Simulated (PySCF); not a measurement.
Spectra and structures to be paired. Computed with TDDFT wB97X-D/def2-SVPD, vertical, gas phase, core orbitals frozen in the response (PySCF 2.14.0, density-fitted response routines). Geometries: PBE0-D3(BJ)/def2-SVP; one conformer of each isolated species. Triplets are in the Tamm–Dancoff approximation.

A. `CCO[Si](OCC)(OCC)OCC`
B. `FC(F)(F)S[BH2-][N+]1=CC=CC=C1`
C. `FC[SiH2]O[SiH2][SiH3]`

Lowest singlet levels (six at most, fewer where fewer were computed) with oscillator strengths:

1. 279 nm (f 0.001); 235 nm (f 0.004); 230 nm (f 0.134); 228 nm (f 0.042); 202 nm (f 0.002); 198 nm (f 0.000); T1 4.16 eV
2. 194 nm (f 0.013); 176 nm (f 0.004); 169 nm (f 0.030); 161 nm (f 0.016); 160 nm (f 0.004); 158 nm (f 0.263); T1 5.73 eV
3. 154 nm (f 0.008); 154 nm (f 0.009); 151 nm (f 0.002); 148 nm (f 0.006); 142 nm (f 0.007); 141 nm (f 0.009); T1 7.93 eV

Question: Match each spectrum to its molecule.

Answer: 1 = B, 2 = C, 3 = A.
- A: S1 at 8.04 eV, HOMO-1→LUMO (60%), HOMO-1→LUMO+3 (11%); Löwdin shares by element: HOMO (one of a set within 0.03 eV) oxygen 58% or more, carbon 8% or more, hydrogen 5% or more (atoms not listed hold the other 28%); LUMO carbon 16% or more, silicon 11% (atoms not listed hold the other 72%); HOMO -9.89 and LUMO 2.17 eV.
- B: S1 at 4.44 eV, HOMO→LUMO (96%); Löwdin shares by element: HOMO sulfur 70%, boron 7%, carbon 7% or more (atoms not listed hold the other 16%); LUMO carbon 48% or more, nitrogen 21% (atoms not listed hold the other 30%); HOMO -8.67 and LUMO -0.68 eV.
- C: S1 at 6.39 eV, HOMO→LUMO (92%); Löwdin shares by element: HOMO silicon 55% or more, oxygen 18%, hydrogen 6% or more (atoms not listed hold the other 21%); LUMO silicon 53%, oxygen 11% (atoms not listed hold the other 36%); HOMO -9.68 and LUMO 1.27 eV.


Cost: 3 timed runs behind this (TDDFT wB97X-D/def2-SVPD; inputs of 15 to 33 atoms) took 1.9 to 5.9 min of wall time each, on 1 to 2 threads of various Arm Neoverse and Intel Xeon processors. The hosts were shared with other jobs.
